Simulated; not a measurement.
Ionisation of the hassium ion Hs2+, [Rn] 5f14 6d5 7s1, to [Rn] 5f14 6d4 7s1 as the strength of local exchange is varied. Method: Dirac Kohn-Sham, Slater X-alpha exchange (alpha = 2/3 is LDA exchange), no correlation, spin-unpolarised, spherical densities, point nucleus; open shells fill j = l - 1/2 first; computed with a radial shooting solver on a logarithmic mesh with Libxc functionals.

alpha,E(Hs2+) (hartree),exchange (hartree),IE (eV),-e of the level emptied (eV),<r> of it (bohr)
0.559,-42830.9789,-519.4841,24.227,19.069 (6d5/2),2.023
0.667,-42931.4666,-621.3604,25.851,20.575 (6d5/2),1.975
0.762,-43020.0609,-711.3777,27.329,21.952 (6d5/2),1.935
0.779,-43035.9345,-727.5260,27.598,22.204 (6d5/2),1.928
0.885,-43135.0481,-828.4878,29.310,23.808 (6d5/2),1.887
1.025,-43266.3136,-962.5542,31.658,26.020 (6d5/2),1.836

NIST Atomic Spectra Database: 29.3 +/- 0.5 eV (semi-empirical). The Delta-SCF value meets it near alpha = 0.88. Spin polarisation and multiplet splitting are left out, so open shells lie too high by an amount that depends on their filling.

Beside tabulated values, note that spin-unpolarised runs miss the spin-polarisation part of the exchange energy of open shells.

Run times: 12 timed runs behind this took 0.17 to 0.19 s of wall time each (median 0.18 s), on one thread (processor not recorded).
